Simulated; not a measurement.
Species: Tl77+. Configuration: [He] 2s2. All-electron calculation, Dirac Kohn-Sham, LDA (Slater exchange, Perdew-Zunger correlation), spin-unpolarised, spherical densities, finite nucleus; Fermi nuclear charge, rms radius 5.4759 fm. Program: a radial shooting solver on a logarithmic mesh with Libxc functionals.

Normalised radial functions P(r) = r R(r) (large component), r in bohr:

r	2p1/2	2p3/2
0.001319	0.1401	0.0260
0.001745	0.1885	0.0436
0.002309	0.2565	0.0728
0.003055	0.3526	0.1207
0.004042	0.4892	0.1981
0.005348	0.6826	0.3210
0.007075	0.9533	0.5114
0.009362	1.3232	0.7970
0.01239	1.8083	1.2061
0.01639	2.4045	1.7561
0.02186	3.0834	2.4501
0.02892	3.6876	3.1621
0.03827	4.0437	3.7314
0.05063	3.9388	3.9119
0.067	3.2695	3.5068
0.08864	2.1910	2.5557
0.1173	1.1040	1.4164
0.1552	0.3809	0.5465
0.2053	0.0795	0.1306

2p1/2 (empty): eigenvalue -23514 eV, 0 radial nodes, <r> = 0.0532 bohr, 90 % of the charge inside 0.0884 bohr. 2p3/2 (empty): eigenvalue -21208 eV, 0 radial nodes, <r> = 0.0612 bohr, 90 % of the charge inside 0.0987 bohr.

Timing: the run behind this took 0.02 s (wall time) on one thread (processor not recorded).
